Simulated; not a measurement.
Task: The mean radii <r> (bohr) of the occupied orbitals of an atom or ion are listed with their occupations. All-electron calculation, scalar-relativistic Kohn-Sham, BLYP, spin-polarised, spherical densities, finite nucleus; Fermi nuclear charge, rms radius of each element as measured or else 0.836 A^(1/3) + 0.57 fm. Program: a radial shooting solver on a logarithmic mesh with Libxc functionals.

| orbital | occ. | <r> |
|---|---|---|
| 1s up | 1 | 0.01388 |
| 1s down | 1 | 0.01388 |
| 2s up | 1 | 0.05827 |
| 2s down | 1 | 0.05827 |
| 2p up | 3 | 0.05412 |
| 2p down | 3 | 0.05412 |
| 3s up | 1 | 0.1503 |
| 3s down | 1 | 0.1503 |
| 3p up | 3 | 0.1543 |
| 3p down | 3 | 0.1543 |
| 3d up | 5 | 0.1403 |
| 3d down | 5 | 0.1402 |
| 4s up | 1 | 0.3260 |
| 4s down | 1 | 0.3260 |
| 4p up | 3 | 0.3506 |
| 4p down | 3 | 0.3506 |
| 4d up | 5 | 0.3643 |
| 4d down | 5 | 0.3642 |
| 4f up | 7 | 0.3622 |
| 4f down | 7 | 0.3622 |
| 5s up | 1 | 0.6819 |
| 5s down | 1 | 0.6816 |
| 5p up | 3 | 0.7673 |
| 5p down | 3 | 0.7668 |
| 5d up | 5 | 0.9038 |
| 5d down | 5 | 0.9030 |
| 6s up | 1 | 1.485 |
| 6s down | 1 | 1.487 |
| 6p up | 3 | 1.798 |
| 6p down | 3 | 1.803 |
| 5f up | 1 | 1.431 |
| 7s up | 1 | 3.534 |
| 7s down | 1 | 3.527 |
| 7p up | 1 | 4.544 |

Name the element and its charge. Open shells, if any, are filled with parallel spins first.

Result: Z = 91, protactinium, charge +1: Pa+ in [Rn] 5f1 7s2 7p1. The 1s radius gives Z: for a bare nucleus <r> = (2 gamma + 1)/(2Z) with gamma = sqrt(1 - (Z/c)^2), 0.01371 bohr for Z = 91, and screening makes it slightly larger (0.01388 here). The occupations add up to 90, and the charge is Z minus that.

Time and hardware: the run behind this took 0.46 s (wall time) on one thread (processor not recorded).
